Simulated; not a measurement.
Reactions of CH₆BFOSi (`BC[SiH](O)F`).

Calculated with an electronic-structure code (gas phase, PBE0-D4/def2-TZVP geometries, no zero-point term in ΔE). CCSD(T)/CBS is the MP2 limit (def2-TZVPP, def2-QZVPP) plus CCSD(T) − MP2 in def2-TZVPP, frozen cores. This one scheme is used for every species. Double bonds are as drawn, so ΔE can hold a change between cis and trans. Functionals use def2-TZVPP. For Ga, Ge, Se outer-core shells are correlated without core-valence functions, which leaves a few kJ/mol of doubt a bond. Scalar relativity is left out up to krypton. Each species was taken in one conformer, which may not be the lowest.

```csv
reaction,CCSD/CBS(def2) (kJ/mol),ωB97M-V (kJ/mol),HF/CBS(def2) (kJ/mol),B2PLYP (kJ/mol),CCSD(T)/CBS(def2) (kJ/mol)
`BC[SiH](O)F` + `N=C[SeH]` → `BC/N=C/[SeH]` + `O[SiH2]F`,85,89,75,81,86
`BC[SiH](O)F` + `CN[SiH3]` → `BN(C)[SiH3]` + `C[SiH](O)F`,-130,-129,-124,-133,-132
`BC[SiH](O)F` + `BCC(C)C` → `BCC(B)C` + `CC[SiH](O)F`,30,19,74,27,21
`BC[SiH](O)F` + `CCCC(=O)OC` → `BC[SiH](C)F` + `COC(=O)CCO`,143,135,149,140,140
`BC[SiH](O)F` + `C=C(O)OC` → `B/C=C(/O)OC` + `C[SiH](O)F`,-9,-14,-13,-19,-11
`BC[SiH](O)F` + `N[SiH](F)CF` → `B[C@@H](F)[Si@@H](N)F` + `C[SiH](O)F`,-2,-6,1,-4,-3
`BC[SiH](O)F` + `CB([SiH3])BCl` → `BB(C)BCl` + `O[SiH](F)C[SiH3]`,3,3,0,4,4
`BC[SiH](O)F` + `[SiH3][GaH][SH]` → `B[S][GaH][SiH3]` + `C[SiH](O)F`,-64,-63,-60,-66,-66
`BC[SiH](O)F` + `N[SiH2]CO` → `BC[SiH2]O` + `N[SiH2]C(O)F`,215,205,216,208,213
`BC[SiH](O)F` + `[SH][GeH3]` → `O[SiH](F)[S][GeH3]` + `BC`,-50,-50,-50,-49,-51
```

Largest T1 diagnostic: 0.014, for `B[S][GaH][SiH3]`.

Wall-clock times of runs on species here (6 to 17 atoms): PBE0-D4/def2-TZVPP single point (28 runs), 1.3 to 7 s each on 2 to 4 threads, plus one NVIDIA H100 GPU for 2 of the runs; CCSD(T)/def2-TZVPP single point (28 runs), 7 s to 16 min each on 2 to 4 threads, plus one NVIDIA H100 GPU for 3 of the runs. They ran on various AMD EPYC, Arm Neoverse and Intel Xeon processors (where recorded). Some hosts and some GPUs were shared with other jobs. The program was a development build.
